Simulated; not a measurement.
Neutral bohrium, configuration [Rn] 5f14 6d4 7s2 7p1 (not the ground configuration). Method: scalar-relativistic Kohn-Sham, PBEsol, spin-polarised, spherical densities, finite nucleus; open shells are filled with parallel spins first (spin-orbit coupling, left out, can overturn this in heavy ions); Fermi nuclear charge, rms radius 5.97 fm (estimated from 0.836 A^(1/3) + 0.57 fm); computed with a radial shooting solver on a logarithmic mesh with Libxc functionals.

Unscreened Slater integrals over Kohn-Sham orbitals (hartree). They are taken over the spin-up orbitals.

F0(7p,7p): 0.21218
F2(7p,7p): 0.11283
F0(7p,6d): 0.26138
F2(7p,6d): 0.090414
G1(7p,6d): 0.053521
G3(7p,6d): 0.039154
F0(7p,7s): 0.24961
G1(7p,7s): 0.12034
F0(7p,5f): 0.27996
F2(7p,5f): 0.033252
G2(7p,5f): 0.0075835
G4(7p,5f): 0.0067789
F0(6d,6d): 0.43698
F2(6d,6d): 0.22827
F4(6d,6d): 0.15085
F0(6d,7s): 0.36669
G2(6d,7s): 0.13838
F0(6d,5f): 0.55495
F2(6d,5f): 0.15739
F4(6d,5f): 0.077438
G1(6d,5f): 0.060992
G3(6d,5f): 0.051331
G5(6d,5f): 0.040364
F0(7s,7s): 0.32962
F0(7s,5f): 0.42144
G3(7s,5f): 0.018651
F0(5f,5f): 1.0877
F2(5f,5f): 0.54878
F4(5f,5f): 0.36302
F6(5f,5f): 0.26856

Derived for the open shells (J is the average intra-shell exchange parameter used in DFT+U). 6d: Racah B = F2/49 - 5 F4/441 = 0.002948 hartree, C = 35 F4/441 = 0.01197 hartree, C/B = 4.06, F4/F2 = 0.661, J = (F2 + F4)/14 = 0.02708 hartree. 7p: J = F2/5 = 0.02257 hartree.

The run behind this took 0.52 s (wall time) on one thread (processor not recorded).
